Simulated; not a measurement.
Reaction (ligand exchange at the Si–N bond): `CC(C)(C)N[Si](Cl)(Cl)Cl` + `OB(O)O` → `OB(O)O[Si](Cl)(Cl)Cl` + `CC(C)(C)N`

Isolated molecules relaxed with PBE0-D4/def2-TZVP; ΔE leaves out vibrations. CCSD(T)/CBS adds triple-zeta CCSD(T) − MP2 to the extrapolated MP2 energy (def2 sets, frozen cores). This one scheme is used for every species. DFT in def2-TZVPP. B3LYP here is the variant with VWN-RPA as its local correlation; programs differ in this. One conformer a species, not always the lowest.

```
             level  ΔE (kJ/mol)  difference from CCSD(T)/CBS
            PBE-D4        -27.5                          5.9
         r2SCAN-D4        -35.8                         -2.4
           PBE0-D4        -28.9                          4.5
          B3LYP-D4        -33.3                          0.1
           ωB97X-V        -33.1                          0.3
           ωB97M-V        -32.0                          1.4
            B2PLYP        -40.0                         -6.6
               PBE        -35.0                         -1.6
            r2SCAN        -38.6                         -5.2
              PBE0        -35.9                         -2.5
             B3LYP        -44.8                        -11.4
     HF/def2-TZVPP        -55.6                        -22.2
    MP2/def2-TZVPP        -29.4                          4.0
SCS-MP2/def2-TZVPP        -35.0                         -1.6
   CCSD/def2-TZVPP        -37.5                         -4.1
CCSD(T)/def2-TZVPP        -34.3                         -0.9
     HF/def2-QZVPP        -57.2                        -23.8
    MP2/def2-QZVPP        -29.5                          3.9
SCS-MP2/def2-QZVPP        -35.0                         -1.6
      HF/CBS(def2)        -57.4                        -24.0
     MP2/CBS(def2)        -28.5                          4.9
    CCSD/CBS(def2)        -36.6                         -3.2
       CCSD(T)/CBS        -33.4                            0
```

Largest T1 diagnostic among the species: 0.012.

The D4 term adds +11.5 kJ/mol with B3LYP and +7.1 kJ/mol with PBE0; it sums over pairs of atoms, weighted by their polarisabilities, and B3LYP, whose exchange is more repulsive, gets the larger term. In def2-TZVPP, CCSD(T) changes the Hartree–Fock value by +21.3 kJ/mol (the triples alone add +3.2 kJ/mol) and MP2 changes it by +26.2 kJ/mol.

CCSD(T)/CBS has its own doubt, a few kJ/mol and more with outer-core shells, so smaller differences from it don't rank the levels.

Wall times of runs on species here (7 to 19 atoms): PBE-D4/def2-TZVPP single point (4 runs), 1.2 to 16 s each on 2 to 4 threads, plus one NVIDIA H100 GPU for 2 of the runs; wB97X-V/def2-TZVPP single point (4 runs), 3.3 to 13 s each on 2 to 4 threads, plus one NVIDIA H100 GPU for 2 of the runs; MP2/def2-QZVPP single point (3 runs), 4.3 to 42 s each on 2 to 4 threads, plus one NVIDIA H100 GPU for 2 of the runs; PBE0-D4/def2-TZVP vibrational analysis, 5.1 min on 4 threads. The processor was AMD EPYC 7R13 (where recorded). Some hosts and some GPUs were shared with other jobs. The program was a development build.
